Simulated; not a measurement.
Input: A basis named .json is the Basis Set Exchange file of that set.

Input:
```yaml
crystal:
  periodic: [false, false, false]
  atoms:
    - {symbol: Zn, position_ang: [-0.00000000, -0.00000000, -0.04961585]}
    - {symbol: H, position_ang: [0.00000000, 0.00000000, 1.48847542]}
basis:
  gaussian:
    orbitals: def2-QZVPPD.json
    fitting: {mean_field: def2-universal-jkfit, correlation: def2-QZVPPD-RIFIT.json}
magnetization: {spin_polarized: true, initial_magnetization: 1}
correlation: {method: mp2, electrons: outside_noble_gas}
```

Task: What final total energy does it print?

Result: -1778.90617 Eh (RI-MP2/def2-QZVPPD). The basis has 133 functions.
